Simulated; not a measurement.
Task: The plutonium ion Pu35+, 59 electrons, occupied as [Kr] 4d10 4f13. All-electron calculation, scalar-relativistic Kohn-Sham, r2SCAN, spin-polarised, spherical densities, finite nucleus; open shells are filled with parallel spins first (spin-orbit coupling, left out, can overturn this in heavy ions); meta-GGA in the generalised Kohn-Sham scheme; Fermi nuclear charge, rms radius 5.8948 fm. Program: a radial shooting solver on a logarithmic mesh with Libxc functionals. Some entries of the table are withheld. Estimate them.

orbital  occ.  eigenvalue (eV)  r(max) (bohr)
1s down     1        -123471.7       0.007815
1s up       1        -123471.7       0.007815
2s up       1        -24238.87        0.04670
2s down     1        -24238.84        0.04670
2p up       3        -20195.27        0.04014
2p down     3        -20195.23        0.04014
3s up       1        -7001.186         0.1322
3s down     1        -6999.396         0.1322
3p up       3        -5878.922         0.1354
3p down     3        -5877.013         0.1354
3d up       5        -4936.264         0.1108
3d down     5        -4934.809         0.1108
4s up       1        -2593.733            (1)
4s down     1        -2591.258            (2)
4p up       3        -2219.323            (3)
4p down     3        -2217.058            (4)
4d up       5        -1854.117         0.3135
4d down     5        -1851.829         0.3135
4f up       7        -1478.088         0.2682
4f down     6        -1475.393         0.2683

Result: 
(1) 4s up r(max) (bohr): 0.2924
(2) 4s down r(max) (bohr): 0.2925
(3) 4p up r(max) (bohr): 0.3123
(4) 4p down r(max) (bohr): 0.3123

Run time: the calculation behind this needed 0.2 s on one thread (processor not recorded).
